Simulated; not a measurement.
The numbers below are computed, except where a source is named.
Ag, configuration [Ar] 3d10 4s2 4p5 4d10 5s1 5d1 (not the ground configuration). Code: a radial shooting solver on a logarithmic mesh with Libxc functionals. Model: Dirac Kohn-Sham, BP86, spin-unpolarised, spherical densities, point nucleus; open shells fill j = l - 1/2 first.

Radial electron density D(r) = 4 pi r^2 rho(r):

```
   r/bohr * D(r) (the largest magnitude, 75.2, reaches the edge; | marks zero)
 0.004643 |           *
 0.005492 |              *
 0.006445 |                 *
 0.007625 |                     *
 0.008947 |                          *
  0.01058 |                              *
  0.01242 |                                   *
  0.01469 |                                       *
  0.01724 |                                          *
   0.0204 |                                           *
  0.02394 |                                           *
  0.02831 |                                          *
  0.03323 |                                       *
  0.03899 |                                      *
  0.04613 |                                     *
  0.05413 |                                       *
  0.06403 |                                            *
  0.07514 |                                                  *
  0.08889 |                                                      *
   0.1043 |                                                      *
   0.1234 |                                                 *
   0.1448 |                                           *
   0.1713 |                                     *
    0.201 |                                     *
   0.2378 |                                        *
    0.279 |                                           *
   0.3301 |                                         *
   0.3874 |                                 *
   0.4582 |                      *
   0.5377 |              *
   0.6361 |           *
   0.7465 |            *
    0.883 |            *
    1.036 |           *
    1.216 |         *
    1.439 |     *
    1.688 |   *
    1.997 | *
    2.343 |*
    2.772 |*
    3.253 *
    3.848 *
    4.516 *
    5.342 *
    6.269 *
    7.416 *
    8.703 *
    10.29 *
    12.08 *
    14.29 *
    16.77 *
    19.84 *
    23.28 *
    27.54 *
```

D(r) has 5 maxima, at r = 0.0219, 0.0963, 0.288, 0.869, 8.50 bohr, and minima at 0.0436, 0.189, 0.652, 5.65 bohr, inside which lie 2.05, 11.19, 29.08, 46.11 electrons.

Run time: the calculation behind this took 0.17 s of wall time on one thread (processor not recorded).
